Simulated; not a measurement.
Relaxation of CH₇ClGaNOSi (13 atoms, charge 0, multiplicity 1), to a largest force component of 0.015 eV/Å in at most 40 steps.

All numbers below come from an electronic-structure code, RKS PBE-D4/def2-SVP.

```xyz
13
Properties=species:S:1:pos:R:3
C -0.544 0.367 -1.783
Ga -0.357 1.849 -0.008
Si 0.314 -0.003 1.292
N -0.025 -1.709 1.059
O 2.036 0.182 1.046
Cl -0.150 0.591 3.254
H -1.339 -0.375 -1.692
H -0.876 1.168 -2.564
H 0.371 -0.031 -2.066
H -0.573 1.514 0.190
H 0.812 -2.188 0.779
H -0.196 -2.074 2.083
H 2.106 0.139 0.068
```

Problem. Where does it end, and by what steps?

Solution. It did not converge within its limit. After 39 steps the energy has fallen by 103.828 eV; Ga2 moved furthest, 2.43 Å. The start is strongly strained (largest force component 463 eV/Å), so its close contacts needn't be bonds. Parted: Ga2–Si3, Ga2–H10. Joined: Si3–H10.

```tsv
step	energy less start (eV)	largest force component (eV/Å)	accepted
0	0.0000	463.294	yes
2	-93.8307	26.845	yes
4	-98.8244	17.092	yes
6	-101.6174	6.306	yes
8	-102.5759	1.864	yes
10	-103.2671	0.915	yes
12	-103.5043	0.273	yes
14	-103.5916	0.824	yes
16	-103.6524	0.779	yes
18	-103.7263	0.214	yes
20	-103.7584	0.303	yes
22	-103.7754	0.204	yes
24	-103.7880	0.247	yes
26	-103.7959	0.151	yes
28	-103.8011	0.327	yes
30	-103.8111	0.269	yes
32	-103.8169	0.393	yes
34	-103.8216	0.146	yes
36	-103.8236	0.207	yes
38	-103.8264	0.141	yes
39	-103.8282	0.055	yes
```

```xyz
13
Properties=species:S:1:pos:R:3
C -0.471 0.250 -1.855
Ga 1.394 1.167 -1.550
Si 0.064 0.084 1.576
N 0.353 -1.466 0.894
O 1.035 1.280 0.850
Cl 0.616 -0.073 3.576
H -1.252 0.339 -1.068
H -0.905 0.697 -2.779
H -0.333 -0.835 -2.086
H -1.309 0.651 1.478
H -0.022 -1.693 -0.030
H 0.450 -2.285 1.497
H 1.961 1.313 1.156
```

The run took 8.5 min on 2 threads of AMD EPYC 7571 (shared host), peak memory 0.25 GiB.
